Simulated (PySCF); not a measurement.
# Dipole response of Ra²⁺ (radium, charge +2)

[Rn], closed-shell 1S. Computed with PySCF 2.14 in aug-cc-pwCVTZ-X2C with one added diffuse shell each of s, p, d, f type (13s12p10d6f, 141 functions), with scalar relativity by spin-free X2C-1e. Coupled (time-dependent) response in atomic units; α is the mean over directions.

```
method  mean α (bohr³)  C₆ (like pair)  S(−4)
   UHF           13.34           117.0  20.81
```

S(−4) is the Cauchy moment in α(ω) = α(0) + S(−4) ω² + …

α(iu) at UHF:

| u (hartree) | α(iu) (bohr³) |
| --- | --- |
| 0 | 13.34 |
| 0.0500 | 13.29 |
| 0.100 | 13.13 |
| 0.200 | 12.56 |
| 0.300 | 11.72 |
| 0.500 | 9.727 |
| 0.750 | 7.424 |
| 1.00 | 5.692 |
| 1.50 | 3.591 |
| 2.00 | 2.488 |
| 3.00 | 1.431 |
| 5.00 | 0.6666 |

A single London oscillator, α(iu) = α/(1 + u²/ω²), gives C₆ = (3/4) ω α². Matching the computed C₆ needs ω = 4 × 117.0 / (3 × 13.34²) = 0.877 hartree.

For an ion, C₆ is the dispersion term alone; charge-induced terms of lower order in 1/R come first.

Spin-orbit coupling, which splits the p, d and f shells strongly at this Z, is absent.
